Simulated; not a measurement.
Values are calculated unless marked as measured or tabulated.
No57+, 45 electrons, occupied as [Kr] 4d9 (the NIST ground configuration). Code: a radial shooting solver on a logarithmic mesh with Libxc functionals. Model: Dirac Kohn-Sham, BLYP, spin-unpolarised, spherical densities, finite nucleus; open shells are shared between the two j in proportion to 2j + 1; Fermi nuclear charge, rms radius 5.9 fm (estimated from 0.836 A^(1/3) + 0.57 fm).

Spin-orbit splittings of the eigenvalues, e(l+1/2) - e(l-1/2), with zeta = 2 splitting/(2l+1) and mean radii in bohr:

2p: occ. 6; splitting (eV) 6489; zeta (eV) 4326; <r> j=l-1/2 0.03804; <r> j=l+1/2 0.04972
3p: occ. 6; splitting (eV) 1564; zeta (eV) 1043; <r> j=l-1/2 0.1160; <r> j=l+1/2 0.1360
3d: occ. 10; splitting (eV) 297.1; zeta (eV) 118.8; <r> j=l-1/2 0.1166; <r> j=l+1/2 0.1223
4p: occ. 6; splitting (eV) 506.3; zeta (eV) 337.5; <r> j=l-1/2 0.2492; <r> j=l+1/2 0.2801
4d: occ. 9; splitting (eV) 96.41; zeta (eV) 38.56; <r> j=l-1/2 0.2676; <r> j=l+1/2 0.2757
5p: occ. 0; splitting (eV) 211.0; zeta (eV) 140.6; <r> j=l-1/2 0.4445; <r> j=l+1/2 0.4870

The calculation behind this took 0.11 s of wall time on one thread (processor not recorded).
